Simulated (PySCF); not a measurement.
CH5Si, doublet, geometry from GFN2-xTB.

The PySCF input:
```python
from pyscf import gto, scf, dft

mol = gto.M(
    atom='''
C     1.25953929   -0.13870737    0.00334369
Si   -0.57253761    0.06509637   -0.00259843
H     1.94386158    0.69052936   -0.02310633
H     1.73056295   -1.10560439    0.04418013
H    -1.14505061   -0.39688324    1.27089011
H    -0.90406222    1.47637530   -0.20062515
H    -1.16702079   -0.74352206   -1.07502292
''',
    basis='6-31g',
    spin=1,
    verbose=4,
)

mf = dft.UKS(mol)
mf.xc = 'camb3lyp'
mf.kernel()
```

**Question.** Estimate the dipole moment that PySCF with CAMB3LYP/6-31G returns for this input.

**Answer.** 0.51 D

**Question.** Estimate the <S^2> that CAMB3LYP/6-31G returns for this input.

**Answer.** 0.754

These values belong to the state on which the SCF converged, which isn't shown to be the lowest.
